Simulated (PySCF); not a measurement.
Correlation energy of Nb(2+) (niobium, charge +2)

[Kr] 4d3, high-spin 4F determinant. All numbers are calculated (PySCF 2.14, scalar relativity through the core potential, in aug-cc-pwCVTZ-PP with ECP28MDF). Frozen: 4s2 4p6; 3 electrons correlated.

| level | correlation energy (mhartree) |
| --- | --- |
| CCSD | -19.92 |
| (T) | -0.12 |
| CCSD(T) | -20.04 |

Diagnostics: T1 = 0.00075, D1 = 0.0011, largest double amplitude 0.020.

Q: Is a single reference adequate?

A: Yes, within this model without spin-orbit coupling: T1 lies below 0.03 and no double amplitude reaches 0.07.

Time and hardware: the PySCF run behind this took 21 s of wall time on 2 threads of Arm Neoverse V2. The host was shared, so the time is rough. Work shared with other runs, such as the integrals, isn't counted.
